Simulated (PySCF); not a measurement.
Here is a job for PySCF.
```python
from pyscf import gto, scf, dft

mol = gto.Mole()
mol.atom = '''
    Si    1.469501    0.675243   -0.004315
    C     0.249959   -0.773362   -0.140745
    Si   -1.582865   -0.324499    0.068147
    H     2.839701    0.182994   -0.185178
    H     1.181014    1.668952   -1.040543
    H     1.358676    1.297376    1.316715
    H     0.513805   -1.524899    0.604684
    H     0.384534   -1.254531   -1.110514
    H    -1.982528    0.632796   -0.965442
    H    -1.804865    0.261220    1.391816
    H    -2.402995   -1.534148   -0.060719
'''
mol.basis = 'sto-3g'
mol.charge = 0
mol.spin = 0
mol.verbose = 4
mol.build()

mf = dft.RKS(mol)
mf.xc = 'b3lyp'
mf.grids.atom_grid = (99, 590)
mf.grids.prune = None
mf.kernel()
```

### Question
Give the number of basis functions at the level B3LYP/STO-3G (PySCF).

### Answer
31

### Question
Estimate the nuclear repulsion energy that B3LYP/STO-3G returns for this input.

### Answer
150.4499 Eh

### Question
What is the computed HOMO energy (B3LYP/STO-3G)?

### Answer
-6.45 eV

### Question
What is the computed dipole moment (B3LYP/STO-3G)?

### Answer
0.21 D

### Question
What is the computed total energy (B3LYP/STO-3G)?

### Answer
-614.7461 Eh

### Question
Estimate the HOMO-LUMO gap that B3LYP/STO-3G returns for this input.

### Answer
14.03 eV
